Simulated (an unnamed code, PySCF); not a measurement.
In(H)(Cl)2(NH3) (Cl₂H₄InN), SMILES N.[Cl][InH][Cl] (of its parts, which are bonded in the computed structure), neutral, multiplicity 1.

Coordinates come from a B3LYP-D3(BJ)/def2-SVP optimisation. The structure was generated by enumeration; whether it is a known compound was not checked. The def2 effective core potentials stand for the cores of In; spin–orbit coupling is left out.

Vertical ionisation energy (IE) and electron affinity (EA) in eV. Rows of orbital energies are one-electron estimates. Where ΔSCF, EOM or ADC give a negative EA the extra electron is unbound and the value depends on the basis.

```json
[
 {"level": "−ε(HOMO), −ε(LUMO), PBE0/def2-TZVP (PySCF)", "IE": "8.22", "EA": "0.93"},
 {"level": "−ε(HOMO), −ε(LUMO), PBE/def2-TZVP (PySCF)", "IE": "6.84", "EA": "1.83"},
 {"level": "ΔSCF, PBE0/def2-SVPD (unnamed code), final states of multiplicity 2 and 2", "IE": "10.28", "EA": "-0.28"},
 {"level": "ΔSCF, PBE/def2-SVPD (unnamed code), final states of multiplicity 2 and 2", "IE": "…", "EA": "…"}
]
```

Task: What belongs in the gaps? (The exact figures need the calculation; the answer reports its results.)

Result: 
- ΔSCF, PBE/def2-SVPD (unnamed code), final states of multiplicity 2 and 2, IE: 9.78
- ΔSCF, PBE/def2-SVPD (unnamed code), final states of multiplicity 2 and 2, EA: -0.06

Task: What vertical singlet–triplet gap does ΔSCF give with PBE0/def2-SVPD (unnamed code) and with PBE/def2-SVPD (unnamed code)? (The exact figures need the calculation; the answer reports its results.)

Result: 5.46 and 4.90 eV (triplet above singlet where positive).
